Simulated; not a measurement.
# Interaction energy ladder

The pair of Cl⁻ (SMILES [Cl-], atom 1) and C$_{2}$H$_{6}$O (SMILES COC, atoms 2–10), both closed shells, in one local arrangement (a lower one may exist), relaxed at PBE0-D4/def2-TZVPD:

```tsv
atom	x (Å)	y (Å)	z (Å)
Cl1	1.3809	1.4134	-2.4190
C2	-0.2824	-1.1384	-0.3381
O3	-0.9375	-0.2761	0.5627
C4	-0.1151	0.8166	0.8999
H5	0.1184	-0.5876	-1.1998
H6	-1.0131	-1.8820	-0.6665
H7	0.5533	-1.6612	0.1559
H8	0.2808	1.3114	0.0028
H9	-0.7226	1.5132	1.4835
H10	0.7374	0.4905	1.5185
```

Computed with an electronic-structure code (basis: def2-TZVPPD, with def2-QZVPPD for the basis limit); correlated methods freeze the cores. B3LYP uses VWN-RPA correlation. Extrapolation: Hartree–Fock as exp(−7.88 √X), correlation as X^−2.97. Interaction energies count from these two fragments, frozen as in the pair, with the counterpoise correction; negative means bound.

Q: What is the interaction energy by CCSD(T) at an estimated basis limit (MP2 extrapolated from triple and quadruple zeta, plus CCSD(T) − MP2 in triple zeta)? (Judge from chemistry; the value comes from the calculation.)

A: The calculation gives: -8.35 kcal/mol. Hartree–Fock alone gives -4.99 kcal/mol at the basis limit. It counts from the two fragments frozen as in the pair.

The same quantity by other methods in triple zeta, and each one's difference from that estimate:
| method | E_int (kcal/mol) | difference |
| --- | --- | --- |
| PBE-D4 | -8.93 | -0.59 |
| revPBE-D4 | -8.96 | -0.61 |
| BLYP-D4 | -8.38 | -0.03 |
| r2SCAN-D4 | -8.29 | 0.06 |
| B97M-V | -8.12 | 0.23 |
| PBE0-D4 | -8.78 | -0.43 |
| B3LYP-D4 | -8.49 | -0.14 |
| HSE06-D4 | -8.76 | -0.41 |
| wB97X-V | -8.19 | 0.16 |
| wB97M-V | -8.24 | 0.11 |
| B2PLYP | -7.02 | 1.32 |
| HF | -4.95 | 3.40 |
| MP2 | -7.74 | 0.61 |
| CCSD | -7.25 | 1.10 |
| CCSD(T) | -7.65 | 0.70 |
Differences are method less estimate.

Basis-set superposition shift (counterpoise-corrected less uncorrected): CCSD(T) 0.98; MP2 0.90; HF 0.07; PBE0-D4 0.10; wB97M-V 0.10 kcal/mol.

No T1 diagnostic of these runs exceeds 0.011.

For scale, one of the runs: CCSD(T)/def2-TZVPPD, 267 basis functions, launched by `dft run in.yaml --threads 4 --pin off --events-out ev --progress --plain --max-ram 9574MiB`. Time: 2.8 min of wall clock on 4 CPU threads of an Arm Neoverse V1; the host was shared. Peak host memory: 6.8 GiB.
